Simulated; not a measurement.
```yaml
crystal:
  periodic: [false, false, false]
  atoms:
    - {symbol: Al, position_ang: [-0.672307, -0.046715, -2.020797]}
    - {symbol: P, position_ang: [-0.410704, 0.004976, 0.319035]}
    - {symbol: C, position_ang: [0.475218, -1.465592, 0.947167]}
    - {symbol: C, position_ang: [0.341756, 1.461569, 0.951811]}
    - {symbol: H, position_ang: [-1.670095, -0.076769, 1.091640]}
    - {symbol: H, position_ang: [-0.043154, -2.375324, 0.642132]}
    - {symbol: H, position_ang: [0.680831, -1.464540, 2.012069]}
    - {symbol: H, position_ang: [1.490969, -1.502123, 0.477901]}
    - {symbol: H, position_ang: [1.376721, 1.576265, 0.411638]}
    - {symbol: H, position_ang: [-0.273839, 2.398346, 0.686684]}
    - {symbol: H, position_ang: [0.518560, 1.511234, 2.063201]}
    - {symbol: Cl, position_ang: [1.455308, 0.018400, -2.429893]}
    - {symbol: Cl, position_ang: [-1.703091, 1.796151, -2.456401]}
    - {symbol: Cl, position_ang: [-1.587959, -1.888311, -2.552140]}
basis:
  gaussian: {orbitals: cc-pVTZ-DK}
hamiltonian: {xc: {name: PBE}}
scf: {omitted_lower_state_checks: [starts]}
```

```sh
$ dft run in.yaml --threads 4 --pin off --events-out ev --progress --plain --max-ram 4787MiB
```

Output, abridged:

```
Functional definition: PBE
2124 factors; their error is unknown
mean field evaluation 1: about -55763.9525 eV, gradient 7.4e1 eV
mean field evaluation 2: about -55748.2577 eV, gradient 1.0e2 eV
mean field evaluation 4: about -55776.3059 eV, gradient 5.6e0 eV
mean field evaluation 8: about -55776.3941 eV, gradient 1.7e-1 eV
mean field evaluation 16: about -55776.3347 eV, gradient 3.0e-4 eV
mean field -55776.33467183 eV, -2049.7424926322 hartree, gradient 3.3e-5 eV, S^2 0.000000; 0 other end points of the search recorded, 0 dependent functions left out
reference -55776.33472292 eV, -2049.7424945097 hartree; 49, 49 occupied and 279, 279 virtual orbitals, 2124 factors
Total energy: -55776.33472292 eV, -2049.7424945097 hartree
Relativity: scalar
Checks for a lower state left out: starts
```

It took 6.5 s on 4 threads of Intel Xeon on a shared host, peak host memory 0.7 GiB.

DK, ANO-RCC and x2c sets are all-electron and run with scalar relativity unless a key says otherwise.
